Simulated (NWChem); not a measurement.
System: InH$_{5}$SO$_{3}$; SMILES of its parts S.[OH][In]([OH])[OH]

```xyz
10

In     0.0026    -0.4645    -0.0410
O      1.9333    -0.7772     0.3741
H      2.0454    -1.4168     1.0866
O     -1.4585    -1.5463     0.7824
H     -2.3046    -1.3669     0.3560
O     -0.2806     0.4921    -1.8354
H      0.3242     0.2243    -2.5375
S     -0.1720     2.2364     0.5463
H      1.1787     2.2439     0.6188
H     -0.1731     1.9470    -0.8223
```
Atoms are numbered in this order, from 1.

All runs: NWChem. Coordinates come from a PBE0/def2-SVP optimisation. No frequency run checked for a minimum. def2 effective core potentials on In; no spin-orbit coupling. Total energies compare along this basis series because the functional is fixed.

```json
[
 {"level": "PBE/def2-SVP", "basis functions": "111", "energy (Ha)": "-816.3296", "highest occupied level (eV)": "-6.16", "orbital gap (eV)": "4.12", "dipole (D)": "1.23", "relative time": "1"},
 {"level": "PBE/def2-SVPD", "basis functions": "168", "energy (Ha)": "-816.3756", "highest occupied level (eV)": "-6.76", "orbital gap (eV)": "4.21", "dipole (D)": "1.23", "relative time": "3"},
 {"level": "PBE/def2-TZVP", "basis functions": "210", "energy (Ha)": "-816.7730", "highest occupied level (eV)": "-6.58", "orbital gap (eV)": "4.22", "dipole (D)": "1.16", "relative time": "3"},
 {"level": "PBE/def2-TZVPP", "basis functions": "255", "energy (Ha)": "-816.7791", "highest occupied level (eV)": "-6.59", "orbital gap (eV)": "4.23", "dipole (D)": "1.18", "relative time": "5"}
]
```

The last column is a rough cost ratio, cheapest run = 1.
